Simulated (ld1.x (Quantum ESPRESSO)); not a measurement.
## Varying the TM potential for Po (Z = 84)

Base potential:

ld1.x (Quantum ESPRESSO) 7.5 input, shortened:

```
&input
   title='Po', zed=84., rel=1, dft='REVPBE', iswitch=3,
   config='[Xe] 4f14 5d10 6s2 6p3'
 /
 &inputp
   pseudotype=2, tm=.true., lloc=1,
   nlcc=.true., new_core_ps=.true., rcore=1.05
 /
3
6S  1  0   2.00   0.00  1.40  1.40  0.0
5D  3  2  10.00   0.00  1.45  1.45  0.0
6P  2  1   3.00   0.00  2.10  2.10  0.0
 &test
   configts(1)='5d10 6s2 6p3'
 /
```

Cutoffs, loose and tight: the cutoffs (Ry, on a coarse ladder) from which the occupation-weighted sum of valence levels, in a spherical-Bessel basis at the reference potential, stays within 10 and 1 mRy of its value at 400 Ry. They do not see the model core or the augmentation charge, which bear on the density cutoff. Test errors are all-electron minus pseudo excitation energies from the reference, over the configurations 5d10 6s2 6p4; 5d10 6s2 6p2; 5d10 6s2 6p1; 5d10 6s0 6p6; 5d9 6s2 6p5; 5d10 6s2 6p3.5; 5d9 6s2 6p4. A dash means not determined; rows that change the core or the reference have their own tests.

```csv
change,outcome,"cutoff, loose","cutoff, tight",bound ghosts,largest test error (meV)
base,generated,90 Ry,180 Ry,none,-339
wave 6p (bound): rc 2.10 bohr becomes 6p (bound): rc 3.02 bohr,generated,90 Ry,180 Ry,none,-228
fully relativistic,"generated, misses its reference levels by 2.02 eV",90 Ry,180 Ry,none,-643
reference 5d10 6s2 6p2.5,generated,90 Ry,180 Ry,none,-379
functional PBE,generated,90 Ry,180 Ry,none,-334
core correction Bessel-smoothed model core inside 0.62 bohr,generated,90 Ry,180 Ry,none,-338
wave 5d (bound): rc 1.45 bohr becomes 5d (bound): rc 1.08 bohr,generated,110 Ry,180 Ry,none,-333
"type ultrasoft; waves now 6s (bound): rcut 1.20, rcutus 1.40 bohr; 6s channel at -0.65 Ry: rcut 1.20, rcutus 1.40 bohr; 6p (bound): rcut 1.85, rcutus 2.10 bohr; 6p channel at 3.15 Ry: rcut 1.85, rcutus 2.10 bohr; 5d (bound): rcut 1.25, rcutus 1.45 bohr; 5d channel at -1.85 Ry: rcut 1.25, rcutus 1.45 bohr; local potential all-electron potential smoothed inside 1.05 bohr (lloc = -1); augmentation PSQ, radius 1.15 bohr",failed: chargeps: negative rho,–,–,–,–
local potential all-electron potential smoothed inside 2.10 bohr (lloc = -1),generated,90 Ry,180 Ry,none,-116
```

(1) What comes out with this change to the base: wave 6s (bound): rc 1.40 bohr becomes 6s (bound): rc 1.96 bohr?

## Answers

(1) outcome: generated; cutoff, loose: 60 Ry; cutoff, tight: 100 Ry; bound ghosts: none; largest test error (meV): -363.

Cost: 10 timed runs behind this (1 unconverged or failed) lasted 0.48 to 2.2 s of wall time each (median 1.5 s), on one thread (processor not recorded).
